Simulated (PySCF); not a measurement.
**Dy(III) with different ligands**

Computed with PySCF 2.14.0, PBE0, def2-SVP on the ligands, density fitting, scalar-relativistic core potentials, no spin-orbit coupling, vacuum. The metal has lcecp-1-SVP with ECP55. Each complex is relaxed within the symmetry of a template of the same shape. Distances are means of the shortest metal–ligand contacts, charges and spins Mulliken's; removal energies are rigid, with the ligand's formal charge and no counterpoise, so too large; for an anion taken off a cation in vacuum most of it is the attraction of opposite charges, and multiply charged cations can part far more cheaply with an electron moved from ligand to metal. lcecp potentials hold a fixed number of 4f electrons in the core, out of states, spins and gaps.

Question: Order these by the energy to remove one first-named ligand, lowest first.
A. DyF3(NH3)
B. DyCl3(NH3)
C. Dy(OCH3)3(H2O)
D. DyH3(H2O)

Answer: B (8.95), C (9.45), D (10.00), A (11.09).

Question: What else do they give?

Answer: 
```tsv
complex	point group	M–first ligand (Å)	charge on M (e)	dipole (D)	removal of one first-named ligand (eV)	strongest infrared band, degenerate modes summed (cm⁻¹)	unstable modes (below −25 cm⁻¹)
Dy(OCH3)3(H2O)	Cs	2.068	1.11	4.85	9.45	–	1 (soft)
DyH3(H2O)	C1	2.040	0.70	4.24	10.00	1432	0
DyF3(NH3)	C3v	2.032	1.16	5.90	11.09	562	0
DyCl3(NH3)	C3v	2.492	0.81	5.44	8.95	1222	0
```

Members with unstable modes aren't minima as they stand: saddle points kept by symmetry or, where the modes are soft, flat surfaces and noise. Moved off a saddle point of the template and relaxed again: DyH3(H2O). One start shape was tried for each, so a minimum needn't be the lowest isomer.

Timing: 16 timed runs behind this (inputs of 7 to 19 atoms) needed 0.6 s to 17 min of wall time each (median 26 s), on 2 to 4 threads of various Arm Neoverse processors. The hosts were shared, so the times are rough.
